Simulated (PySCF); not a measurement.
Spectroscopy problems

Single conformer, non-relativistic Hamiltonian, one averaged value for each set of equivalent atoms, isolated molecule. PBE0/pcSseg-1 with gauge-including orbitals; structure optimised with GFN2-xTB; PySCF 2.14.0 with density-fitted response routines.

Shifts are taken against calculated references (same method and geometry level): TMS for ¹H and ¹³C. Splittings of carbon signals by F and P are missing where no couplings were computed. Where no couplings were computed, multiplicities follow the n + 1 count of equivalent neighbours, and m marks all less simple cases (inequivalent or close neighbours, rings, F or P nearby). Shifts are as computed. Against solution values, carbons near 30 ppm lie about +3 ppm off and those near 130 ppm about +5 ppm. Of 1211 compounds with measured shifts, 218 miss one by over three times the rms of a fit or turn the order of signals round; such compounds aren't used in these exercises. OH and NH positions are gas-phase values without hydrogen bonding to other molecules.

**Question.** C4H5F2N. ¹H NMR (400 MHz, computed): δ 11.97 (br s, 1H), 2.59 (m, 2H), 2.52 (m, 2H). ¹³C{¹H} NMR (computed): δ 182.1 (C), 129.3 (C), 33.1 (CH2), 31.4 (CH2). Identify the compound.

**Answer.** `C1(=N/[H])/CCC1(F)F`. The formula gives 2 degrees of unsaturation (1 ring in the answer). 4 carbon signals for 4 carbons: no two carbons are equivalent. Carbon types of the structure: 2 × C, 2 × CH2, leaving 1 H on heteroatoms. δC 182.1: C=N carbon. δC 129.3: fully substituted sp3 carbon bonded to 2 F; 2 electronegative neighbours deshield it. δC 33.1, 31.4: sp3 CH2 in a ring; saturated and bonded to C and H only. δH 11.97: hydrogen on an imine nitrogen; exchangeable; this is the value without hydrogen bonding to other molecules.

The data come from this structure; uniqueness wasn't tested.

**Question.** C4H9ClO2Si. ¹H NMR (400 MHz, computed): δ 5.30 (sept, 1H), 5.04 (s, 2H), 1.34 (d, 6H). ¹³C{¹H} NMR (computed): δ 184.4, 69.3, 23.6. What is it?

**Answer.** `Cl[SiH2]C(OC(C)C)=O`. Rings plus π bonds: 1 (no ring in the answer). 3 carbon signals for 4 carbons: some carbons are equivalent by symmetry or fast rotation. Carbon types of the structure: 1 × C, 1 × CH, 2 × CH3, leaving 2 H on heteroatoms. δC 184.4: carbonyl carbon. δC 69.3: sp3 CH bonded to O; deshielded by the electronegative neighbour. δC 23.6: methyl carbon; saturated and bonded to C and H only. δH 5.30: hydrogen on an sp3 CH bonded to O; its carbon carries O, hence the downfield position.

The shifts were computed for this structure.

Timing: of two timed runs behind this (PBE0/pcSseg-1 NMR shielding; inputs of 12 to 17 atoms), the shorter needed 18 s of wall time and the longer 60 s, on one thread of Arm Neoverse N1 or Arm Neoverse V1. The hosts were shared with other jobs.
